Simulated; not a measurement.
Compare A (`NC1=C[SiH]1Cl`) with its isomer B (`N=C1[SiH2]C1Cl`).

Program: an electronic-structure code. Geometries: PBE0-D4/def2-TZVP. ΔE: electronic, gas phase. CCSD(T)/CBS adds triple-zeta CCSD(T) − MP2 to the extrapolated MP2 energy (def2 sets, frozen cores). DFT in def2-TZVPP. B3LYP here is the variant with VWN-RPA as its local correlation; programs differ in this. One conformer a species, not always the lowest.

A:

Z-matrix (Å, degrees):
```
Si
Cl 1 2.060
C 1 1.795 2 122.0
C 1 1.768 2 123.7 3 53.9
H 1 1.476 2 105.2 3 -149.6
N 3 1.342 1 155.8 2 -72.4
H 4 1.082 1 155.8 2 73.4
H 6 1.002 3 119.9 1 7.7
H 6 1.006 3 120.4 1 168.6
```

B:

Z-matrix (Å, degrees):
```
Si
C 1 1.848
C 1 1.895 2 47.0
H 1 1.477 2 116.0 3 -108.2
H 1 1.480 2 125.2 3 94.8
N 2 1.255 1 147.1 3 151.2
Cl 3 1.755 1 132.0 2 -109.6
H 3 1.092 1 108.7 2 106.2
H 6 1.027 2 110.6 1 -146.4
```

Problem. Which isomer does CCSD(T)/CBS put lower? Give the gap. (An estimate is asked.)

Solution. The calculation gave: A, by 53.5 kcal/mol.

Problem. Give E(B) − E(A) in kcal/mol with B3LYP, CCSD(T)/def2-TZVPP, PBE0-D4, PBE-D4, B2PLYP, r2SCAN-D4, MP2/def2-TZVPP. (Estimate.)

Solution. Computed: B3LYP 52.8, CCSD(T)/def2-TZVPP 51.9, PBE0-D4 54.5, PBE-D4 50.7, B2PLYP 53.6, r2SCAN-D4 54.5, MP2/def2-TZVPP 55.3. None reverses the order clearly.

Largest T1 diagnostic: 0.013.

In def2-TZVPP, CCSD(T) changes the Hartree–Fock value by −6.6 kcal/mol (the triples alone add −1.2 kcal/mol) and MP2 changes it by −3.2 kcal/mol. From PBE to PBE0 (25 % exact exchange), in def2-TZVPP and without D4, E(B) − E(A) moves by +3.8 kcal/mol.

Wall-clock times of runs on species here (9 atoms): PBE-D4/def2-TZVPP single point (2 runs), 2.2 to 2.3 s each; PBE0-D4/def2-TZVPP single point (2 runs), 2.6 to 2.7 s each; r2SCAN-D4/def2-TZVPP single point (2 runs), 3.6 to 4.3 s each; PBE0-D4/def2-TZVP relaxation (2 runs), 24 to 33 s each; CCSD(T)/def2-TZVPP single point (2 runs), 66 to 87 s each. They ran on 4 threads of Arm Neoverse V1 or Intel Xeon Platinum 8488C. The hosts were shared with other jobs. The program was a development build.
